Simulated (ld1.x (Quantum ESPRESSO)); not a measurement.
**Varying the TM potential for Po**

Base potential:

| Property | Result |
| --- | --- |
| Element | polonium |
| Generator | ld1.x (Quantum ESPRESSO) 7.5 |
| Type | norm-conserving Troullier–Martins (Kleinman–Bylander form) |
| Functional | LDA (PZ) |
| Relativity | scalar-relativistic |
| Frozen core | [Xe] 4f14 5d10 |
| Valence charge | 6 |
| Reference configuration | 6s1 6p5 |
| Partial waves | 6p (bound): rc 2.05 bohr; 6s (bound): rc 1.50 bohr |
| Local potential | the s channel |
| Core correction | a·sin(br)/r model core inside 1.00 bohr |

Cutoffs, loose and tight: the cutoffs (Ry, on a coarse ladder) from which the occupation-weighted sum of valence levels, in a spherical-Bessel basis at the reference potential, stays within 10 and 1 mRy of its value at 400 Ry. They do not see the model core or the augmentation charge, which bear on the density cutoff. Test errors are all-electron minus pseudo excitation energies from the reference, over the configurations 6s2 6p4; 6s2 6p3; 6s2 6p2; 6s1 6p4; 6s2 6p0; 6s2 6p4.3; 6s0 6p6 (two spin-polarised tests are not counted in the largest error). A dash means not determined; rows that change the core or the reference have their own tests.

A true bound ghost makes a file unfit for plane-wave use even where its test errors are small: the radial tests pick states by their node count and pass the ghost by.

| change | outcome | cutoff, loose | cutoff, tight | bound ghosts | largest test error (meV) |
| --- | --- | --- | --- | --- | --- |
| base | generated | 45 Ry | 110 Ry | none | -274 |
| reference 6s2 6p2 | generated | 60 Ry | 140 Ry | d | -171 |
| core correction a·sin(br)/r model core inside 0.82 bohr | generated | 45 Ry | 110 Ry | none | -274 |
| fully relativistic | generated | 45 Ry | 110 Ry | none | -252 |
| core [Xe] 4f14, valence charge 16; reference 5d10 6s2 6p4; waves now 6s (bound): rc 1.40 bohr; 5d (bound): rc 1.25 bohr; 6p (bound): rc 2.30 bohr; local potential the p channel; core correction none | generated | 100 Ry | 180 Ry | none | -214 |
| local potential all-electron potential smoothed inside 1.15 bohr (lloc = -1) | generated | 35 Ry | 110 Ry | s, p, d | -271 |
| wave 6s (bound): rc 1.50 bohr becomes 6s (bound): rc 2.10 bohr | generated | 25 Ry | 45 Ry | none | -270 |

Q: What comes out with this change to the base: wave 6p (bound): rc 2.05 bohr becomes 6p (bound): rc 2.80 bohr?

A: outcome: generated; cutoff, loose: 40 Ry; cutoff, tight: 110 Ry; bound ghosts: none; largest test error (meV): -328.

Q: What comes out with this change to the base: all radii but the core radius scaled by about 0.89 (s 1.34, p 1.82 bohr)?

A: outcome: generated; cutoff, loose: 110 Ry; cutoff, tight: 200 Ry; bound ghosts: p; largest test error (meV): -305.

Timing: 9 timed runs behind this took 1.5 to 2.5 s of wall time each (median 1.6 s), on one thread (processor not recorded).
